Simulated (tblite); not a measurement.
Parent: `[CH3:1][S:2][c:3]1[cH:4][cH:5][n:6][n:7][n:8]1` with C1–S2–C3–C4 180°, C4H5N3S.

Computed geometry: GFN2-xTB, gas phase. One conformer each, not checked by frequencies here.

```
coordinate of the parent    value
                   C1–S2  1.813 Å
                   S2–C3  1.738 Å
                   C3–C4  1.402 Å
                   C4–C5  1.380 Å
                   C5–N6  1.334 Å
                   N6–N7  1.283 Å
                   N7–N8  1.289 Å
                   C3–N8  1.334 Å
                C1–S2–C3   100.3°
                S2–C3–C4   121.3°
                S2–C3–N8   118.2°
                C4–C3–N8   120.5°
                C3–C4–C5   114.7°
                C4–C5–N6   121.4°
                C5–N6–N7   120.1°
                N6–N7–N8   123.1°
                C3–N8–N7   120.3°
```

How does the shared frame change in `[CH3:1][S:2][c:3]1[cH:4][c:5]([Cl:6])[n:7][n:8][n:9]1` with C1–S2–C3–C4 180°, C4H4ClN3S? Atoms pair as C1 = C1, S2 = S2, C3 = C3, C4 = C4, C5 = C5, N6 = N7, N7 = N8, N8 = N9 (parent first).

```csv
parent,relative,value in the relative,change
C1–S2,C1–S2,1.813 Å,0.000
S2–C3,S2–C3,1.734 Å,-0.004
C3–C4,C3–C4,1.401 Å,-0.001
C4–C5,C4–C5,1.384 Å,+0.004
C5–N6,C5–N7,1.333 Å,-0.001
N6–N7,N7–N8,1.284 Å,+0.001
N7–N8,N8–N9,1.282 Å,-0.007
C3–N8,C3–N9,1.338 Å,+0.004
C1–S2–C3,C1–S2–C3,100.3°,0.0
S2–C3–C4,S2–C3–C4,121.2°,-0.1
S2–C3–N8,S2–C3–N9,118.3°,+0.1
C4–C3–N8,C4–C3–N9,120.5°,0.0
C3–C4–C5,C3–C4–C5,114.2°,-0.5
C4–C5–N6,C4–C5–N7,121.9°,+0.5
C5–N6–N7,C5–N7–N8,119.6°,-0.5
N6–N7–N8,N7–N8–N9,123.4°,+0.3
C3–N8–N7,C3–N9–N8,120.4°,+0.1
```

Of the parent's bonds, N7–N8 changes most (-0.007 Å). Bonds of the relative outside the shared frame: C5–Cl6 1.710 Å. Point group Cs → Cs.

How does the shared frame change in `[CH2:1]=[CH:2][c:3]1[cH:4][c:5]([S:6][CH3:7])[n:8][n:9][n:10]1` with C1–C2–C3–C4 180°, C4–C5–S6–C7 180°, C6H7N3S? Atoms pair as C1 = C7, S2 = S6, C3 = C5, C4 = C4, C5 = C3, N6 = N10, N7 = N9, N8 = N8 (parent first).

```json
{"parent": "C1–S2", "relative": "C7–S6", "value in the relative": "1.812 Å", "change": "-0.001"}
{"parent": "S2–C3", "relative": "S6–C5", "value in the relative": "1.741 Å", "change": "+0.003"}
{"parent": "C3–C4", "relative": "C5–C4", "value in the relative": "1.396 Å", "change": "-0.006"}
{"parent": "C4–C5", "relative": "C4–C3", "value in the relative": "1.391 Å", "change": "+0.011"}
{"parent": "C5–N6", "relative": "C3–N10", "value in the relative": "1.348 Å", "change": "+0.014"}
{"parent": "N6–N7", "relative": "N10–N9", "value in the relative": "1.277 Å", "change": "-0.006"}
{"parent": "N7–N8", "relative": "N9–N8", "value in the relative": "1.292 Å", "change": "+0.003"}
{"parent": "C3–N8", "relative": "C5–N8", "value in the relative": "1.334 Å", "change": "0.000"}
{"parent": "C1–S2–C3", "relative": "C7–S6–C5", "value in the relative": "100.3°", "change": "0.0"}
{"parent": "S2–C3–C4", "relative": "S6–C5–C4", "value in the relative": "121.0°", "change": "-0.3"}
{"parent": "S2–C3–N8", "relative": "S6–C5–N8", "value in the relative": "118.2°", "change": "0.0"}
{"parent": "C4–C3–N8", "relative": "C4–C5–N8", "value in the relative": "120.8°", "change": "+0.3"}
{"parent": "C3–C4–C5", "relative": "C5–C4–C3", "value in the relative": "115.5°", "change": "+0.8"}
{"parent": "C4–C5–N6", "relative": "C4–C3–N10", "value in the relative": "119.6°", "change": "-1.8"}
{"parent": "C5–N6–N7", "relative": "C3–N10–N9", "value in the relative": "120.8°", "change": "+0.7"}
{"parent": "N6–N7–N8", "relative": "N10–N9–N8", "value in the relative": "123.4°", "change": "+0.3"}
{"parent": "C3–N8–N7", "relative": "C5–N8–N9", "value in the relative": "119.8°", "change": "-0.5"}
```

Of the parent's bonds, C5–N6 changes most (+0.014 Å). Bonds of the relative outside the shared frame: C1=C2 1.328, C2–C3 1.454 Å. Point group Cs → Cs.

Two of the runs behind this (GFN2-xTB geometry optimisation; inputs of 13 atoms) took 0.24 s of wall time each, on one thread of Arm Neoverse V1 or Intel Xeon Platinum 8488C. The hosts were shared with other jobs, which can slow a run.
